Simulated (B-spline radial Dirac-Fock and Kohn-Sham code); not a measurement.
Calculated with an atomic code on a B-spline grid, using relaxed Dirac-Fock hole states (ΔSCF) with Breit and QED corrections and a finite nucleus. Free neutral atoms.

Task: Order these X-ray lines by photon energy, lowest first.
A. Er Mγ
B. Th Mα2
C. Sr Lη
D. Tc Lβ3
E. Re Mζ1
F. Se Lη

Result: F (1242.3 eV), E (1431.9 eV), A (1638.2 eV), C (1647.0 eV), D (2619.3 eV), B (2989.6 eV).
